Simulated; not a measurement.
A set of 12 reactions (substitution), with CCSD(T)/CBS values in kJ/mol:

| reaction | ΔE |
| --- | --- |
| `CCCCC(C)(C)C` + `[NH2][Zr]([F])([F])[F]` → `CC(C)(C)[NH][Zr]([F])([F])[F]` + `CCCC` | 7.5 |
| `C[O][Al]([F])[O][SiH3]` + `OB(S)S` → `COB(S)S` + `[OH][Al]([F])[O][SiH3]` | -14.5 |
| `C[Se]CN` + `O=CO` → `NCOC=O` + `C[SeH]` | 21.1 |
| `CC(C)O[Si]F` + `[CH3][Al]([OH])[F]` → `CC(C)[O][Al]([CH3])[F]` + `O[Si]F` | 9.2 |
| `C=CCCS` + H₂S → `SCCS` + `C=C` | 15.7 |
| `N=C[SiH2]F` + `N=CF` → `N=CN=CF` + `F[SiH3]` | 12.8 |
| `N[SiH2]CF` + HCl → `N[SiH2]CCl` + H–F | -48.4 |
| `C[SiH](O)O[SiH](O)O` + `[SiH3]C[AsH2]` → `C[AsH]C[SiH3]` + `O[SiH2]O[SiH](O)O` | 40.6 |
| `C[SiH2][GeH2][SH]` + `C[O][SnH]([OH])[Cl]` → `C[O][SnH]([Cl])[O]C` + `[SiH3][GeH2][SH]` | 101.3 |
| `FC(F)C(F)(F)CC(F)(F)F` + `[OH][Hf]([F])([F])[F]` → `FC(F)(F)C[O][Hf]([F])([F])[F]` + `FC(F)C(F)F` | 59.5 |
| `CC(C)NC(C)(C)C` + `[OH][InH2]` → `C[O][InH2]` + `CCNC(C)(C)C` | 69.4 |
| `CCCC(C)C` + H–F → `CCCF` + `CCC` | 46.3 |

Gas-phase electronic energies from the program, PBE0-D4/def2-TZVP geometries. CBS: MP2 limit from def2 TZ/QZ plus the TZ coupled-cluster correction, frozen cores. This one scheme is used for every species. Functionals use def2-TZVPP. B3LYP here is the variant with VWN-RPA as its local correlation; programs differ in this. Elements past krypton have def2 core potentials. For As, Ge, Hf, In, Se, Sn, Zr outer-core shells are correlated without core-valence functions, which leaves a few kJ/mol of doubt a bond. Scalar relativity is left out up to krypton. One conformer a species, not always the lowest.

(1) Give the mean, mean absolute and largest difference (level minus CCSD(T)/CBS, kJ/mol) for: PBE0-D4, B3LYP-D4, ωB97X-V, ωB97M-V, B2PLYP, PBE, r2SCAN, PBE0, B3LYP, SCS-MP2/def2-TZVPP, HF/def2-QZVPP, MP2/def2-QZVPP, HF/CBS(def2), CCSD/CBS(def2). (An estimate is asked.)

The largest T1 diagnostic in the set is 0.017, for `[OH][InH2]` (customary mark 0.02).

CCSD(T)/CBS is a level of theory with its own doubt, and the functionals carry their triple-zeta basis error, so these figures describe this set and don't rank the functionals.

Answers

(1) The program gave:
| level | mean | mean absolute | largest |
| --- | --- | --- | --- |
| PBE0-D4 | -1.1 | 3.9 | -11.2 |
| B3LYP-D4 | -3.6 | 6.8 | -20.2 |
| ωB97X-V | -2.3 | 5.7 | -17.8 |
| ωB97M-V | -0.1 | 3.9 | -13.4 |
| B2PLYP | -3.8 | 6.3 | -22.0 |
| PBE | -3.6 | 7.2 | -26.8 |
| r2SCAN | -1.9 | 5.7 | -21.9 |
| PBE0 | -2.6 | 5.8 | -21.3 |
| B3LYP | -6.0 | 10.6 | -37.5 |
| SCS-MP2/def2-TZVPP | -2.2 | 3.2 | -7.3 |
| HF/def2-QZVPP | -8.8 | 14.1 | -43.2 |
| MP2/def2-QZVPP | 1.4 | 4.3 | 10.7 |
| HF/CBS(def2) | -8.8 | 14.1 | -43.1 |
| CCSD/CBS(def2) | -0.3 | 1.7 | -4.5 |

Wall times of runs on species here (2 to 26 atoms): PBE0-D4/def2-TZVPP single point (47 runs), 0.15 to 31 s each on 2 to 6 threads, plus one NVIDIA H100 GPU for 12 of the runs; B97M-V/def2-TZVPP single point (34 runs), 0.45 to 21 s each on 2 to 6 threads, plus one NVIDIA H100 GPU for 7 of the runs; MP2/def2-QZVPP single point (35 runs), 3.4 to 83 s each on 2 to 6 threads, plus one NVIDIA H100 GPU for 14 of the runs; PBE0-D4/def2-TZVP vibrational analysis (29 runs), 1.2 s to 3.7 min each on 2 to 4 threads, plus one NVIDIA H100 GPU for 2 of the runs. They ran on various AMD EPYC, Arm Neoverse and Intel Xeon processors (where recorded). Some hosts and some GPUs were shared, so the times are rough. The program was a development build.
